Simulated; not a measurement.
Problem. Charge is removed step by step from the 5s down level of the erbium ion Er2+, starting from [Kr] 4d10 4f12 5s(up 1, down 1) 5p6. Code: a radial shooting solver on a logarithmic mesh with Libxc functionals. Model: scalar-relativistic Kohn-Sham, PBE, spin-polarised, spherical densities, finite nucleus; open shells are filled with parallel spins first (spin-orbit coupling, left out, can overturn this in heavy ions); Fermi nuclear charge, rms radius 5.2516 fm. At the starting occupation the eigenvalue is -65.861 eV. Estimate the energy to remove one whole electron from this level, the eigenvalue at the end, and how far E(n) bends from a straight line.

Solution. Delta-SCF 72.952 eV; final eigenvalue -80.303 eV; the deviation from the straight line is -1.806 eV at 0.5 electron removed, the largest on the grid computed. Slater's transition state (half an electron removed) gives 72.962 eV. Integrating minus the eigenvalue over the occupation (Janak's theorem) gives 73.002 eV. In this scalar-relativistic scheme the density is built from large components alone, so the theorem holds only approximately. The mean slope of the eigenvalue, de/dn, is 14.4 eV per electron.

Cost: 5 timed runs behind this needed 0.28 to 0.29 s of wall time each (median 0.29 s), on one thread (processor not recorded).
